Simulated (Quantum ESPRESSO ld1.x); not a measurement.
Results of a calculation; reference values are marked as such.
Rn4+, 82 electrons, occupied as [Hg] 6p2. Code: ld1.x of Quantum ESPRESSO 7.5. Model: scalar-relativistic Kohn-Sham, LDA (Slater exchange, Perdew-Zunger correlation), spin-polarised, spherical densities, point nucleus; open shells are filled with parallel spins first.

Normalised radial functions P(r) = r R(r), r in bohr:

```
   r/bohr * 5f up, o 7s down (the largest magnitude, 0.693, reaches the edge; | marks zero, & curves that meet)
 0.001278                             *o
 0.002033                             * o
 0.003259                             * o
 0.005183                             * o
  0.00831                             * o
  0.01322                             *o
  0.02119                            o*
   0.0337                          o  *
  0.05402                           o |*
  0.08592                             | &
   0.1377                             |   o *
   0.2191                         o   |         *
   0.3512                         o   |        *
   0.5586                           * |        o
   0.8955           *                o|
    1.424  *           o              |
    2.283     *                       |        o
    3.632                 *           |                        o
    5.822                           * |       o
     9.26                             &
```

5f up (empty): eigenvalue -25.470 eV, 1 radial node at r = 0.518 bohr, <r> = 2.07 bohr, 90 % of the charge inside 3.25 bohr. 7s down (empty): eigenvalue -25.119 eV, 6 radial nodes at r = 0.0173, 0.0702, 0.180, 0.399, 0.871, 2.01 bohr, <r> = 3.54 bohr, 90 % of the charge inside 4.93 bohr.

Timing: the calculation behind this took 1.1 s of wall time on one thread (processor not recorded).
